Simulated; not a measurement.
Program: an electronic-structure code. Geometries: PBE0-D4/def2-TZVP. ΔE: electronic, gas phase. CBS: MP2 limit from def2 TZ/QZ plus the TZ coupled-cluster correction, frozen cores. DFT in def2-TZVPP. B3LYP here is the variant with VWN-RPA as its local correlation; programs differ in this. For Br, Ge outer-core shells are correlated without core-valence functions, which leaves a few kJ/mol of doubt a bond. Scalar relativity is left out up to krypton. One conformer a species, not always the lowest.

Consider the redistribution: `N[Si](N)(F)Cl` + `F[CH2][GeH2][Br]` → `N[Si](N)(F)CF` + `[Cl][GeH2][Br]`.

Q: Is it downhill or uphill in electronic energy at CCSD(T)/CBS, and by how much? (An estimate is asked.)

A: The calculation gave: Uphill: ΔE = +31.0 kJ/mol.

Q: What do these levels give: revPBE-D4, r2SCANh-D4, BHLYP-D4, ωB97X-V, ωB97M-V, PBE-QIDH, revPBE, B3LYP, RPA@PBE/def2-TZVPP, HF/def2-SVP, SCS-MP2/def2-QZVPP, CCSD/CBS(def2)? (Estimate.)

A: The calculation gave: revPBE-D4 27.2, r2SCANh-D4 29.5, BHLYP-D4 25.2, ωB97X-V 27.1, ωB97M-V 27.9, PBE-QIDH 30.3, revPBE 26.7, B3LYP 24.7, RPA@PBE/def2-TZVPP 27.9, HF/def2-SVP 22.9, SCS-MP2/def2-QZVPP 30.2, CCSD/CBS(def2) 30.6 kJ/mol.

Q: What do rigid-rotor, harmonic-oscillator terms from PBE0-D4/def2-TZVP frequencies (298.15 K, 1 bar) make of the CCSD(T)/CBS value? (An estimate is asked.)

A: Computed: ΔZPE = -0.8 kJ/mol, ΔH = +30.5 kJ/mol, ΔS = 2 J/(mol·K), ΔG = +30.0 kJ/mol.

Largest T1 diagnostic among the species: 0.011.

In def2-TZVPP, CCSD(T) changes the Hartree–Fock value by +6.0 kJ/mol (the triples alone add +0.4 kJ/mol) and MP2 changes it by +8.8 kJ/mol. At CCSD(T), def2-SVP lies −5.2 kJ/mol from the extrapolated value and def2-TZVPP −1.3 kJ/mol. Leaving LDA and LC-ωPBE aside and taking each functional with its dispersion term where it has one, the values, not all of them listed here, spread over 6.1 kJ/mol, from BLYP-D4 to PBE-QIDH. LDA lies +3.2 kJ/mol from PBE without D4.

Wall-clock times of runs on species here (5 to 12 atoms): PBE-D4/def2-TZVPP single point (4 runs), 1.4 to 11 s each; PBE0-D4/def2-TZVPP single point (4 runs), 1.8 to 14 s each; wB97X-V/def2-TZVPP single point (4 runs), 4 to 29 s each; wB97M-V/def2-TZVPP single point (4 runs), 6 to 35 s each; MP2/def2-QZVPP single point (4 runs), 11 to 75 s each; PBE0-D4/def2-TZVP vibrational analysis (4 runs), 70 s to 5.9 min each. They ran on 2 to 4 threads of various Arm Neoverse and Intel Xeon processors (where recorded). Some hosts were shared, and the program was a development build.
